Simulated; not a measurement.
# Ligand exchange: In(CH3)F2 + SiH2F2 → InF3 + SiH2(CH3)F

Species: In(CH3)F2, singlet; SiH2F2 `F[SiH2]F`, singlet; InF3 `[F][In]([F])[F]`, singlet; SiH2(CH3)F, singlet. The partners trade CH3 for F: In–CH3 and Si–F bonds give way to In–F and Si–CH3.

Shapes, held fixed at every level: PBE0-D4/def2-TZVP. Programs: an electronic-structure code. Electronic energies: no zero-point or thermal term.

| level | kind | ΔE (kJ/mol) | less CCSD(T)/def2-TZVPP |
| --- | --- | --- | --- |
| PBE-D4/def2-TZVPP | GGA | +107.7 | -14.6 |
| BHLYP-D4/def2-TZVPP | global hybrid | +122.0 | -0.3 |
| r2SCAN0-D4/def2-TZVPP | global hybrid | +118.9 | -3.4 |
| B2PLYP/def2-TZVPP | double hybrid | +119.7 | -2.6 |
| MP2/def2-SVP | perturbation theory | +89.8 | -32.5 |
| CCSD/def2-SVP | coupled cluster or CI | +93.7 | -28.6 |
| CCSD/def2-TZVPP | coupled cluster or CI | +123.9 | +1.6 |
| CCSD(T)/def2-TZVPP | coupled cluster or CI | +122.3 | 0.0 |

The highest level, CCSD(T)/def2-TZVPP, gives ΔE = +122.3 kJ/mol; the levels span +89.8 to +123.9. The column of differences is taken from that level and isn't an error. No measured value is set beside it here. For atoms past krypton def2 sets carry core potentials with scalar relativity. Outer-core shells of In are correlated in most correlated rows, in sets that cover them unevenly.

Timing: 27 timed runs behind this (inputs of 4 to 8 atoms) took 0.3 to 59 s of wall time each (median 2.1 s), on 2 to 4 threads of various AMD EPYC and Arm Neoverse processors (where recorded), plus one NVIDIA H100 GPU for one of the runs. Some hosts and some GPUs were shared with other jobs. The program was a development build.
